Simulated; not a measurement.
Mulliken charges of CH4FNSi, SMILES `N=C(F)[SiH3]` from r2SCAN/def2-TZVPP (PBE0-D4/def2-TZVP geometry).

```json
{"atom": "N1", "x (Å)": "1.826", "y (Å)": "0.190", "z (Å)": "-0.498", "charge (e)": "-0.228"}
{"atom": "C2", "x (Å)": "0.888", "y (Å)": "0.064", "z (Å)": "0.316", "charge (e)": "0.133"}
{"atom": "F3", "x (Å)": "1.211", "y (Å)": "0.038", "z (Å)": "1.625", "charge (e)": "-0.181"}
{"atom": "Si4", "x (Å)": "-0.985", "y (Å)": "-0.106", "z (Å)": "0.045", "charge (e)": "0.259"}
{"atom": "H5", "x (Å)": "1.479", "y (Å)": "0.198", "z (Å)": "-1.453", "charge (e)": "0.171"}
{"atom": "H6", "x (Å)": "-1.676", "y (Å)": "1.016", "z (Å)": "0.724", "charge (e)": "-0.047"}
{"atom": "H7", "x (Å)": "-1.213", "y (Å)": "-0.056", "z (Å)": "-1.420", "charge (e)": "-0.060"}
{"atom": "H8", "x (Å)": "-1.439", "y (Å)": "-1.401", "z (Å)": "0.605", "charge (e)": "-0.047"}
```

Question: By hand: the dipole of these point charges (1 e Å = 4.8032 D).

Answer: Σ q r = (-0.300, -0.014, -0.353) e Å, of length 0.463 e Å = 2.22 D.

Question: How does the dipole of the full density compare? (An estimate is asked.)

Answer: Computed: (-0.506, -0.036, -0.293) e Å, 2.81 D; the point charges give 0.79 times that, at 20° from its direction.

Point charges leave out the atoms' own dipoles, such as those of lone pairs, and Mulliken's split depends on the basis, so the two needn't agree.

Wall times of runs on this molecule (8 atoms): PBE0-D4/def2-TZVPP single point, 2.2 s; PBE0-D4/def2-TZVP relaxation, 19 s; PBE0-D4/def2-TZVP vibrational analysis, 77 s. They ran on 2 threads of Arm Neoverse V2. The hosts were shared, and the program was a development build.
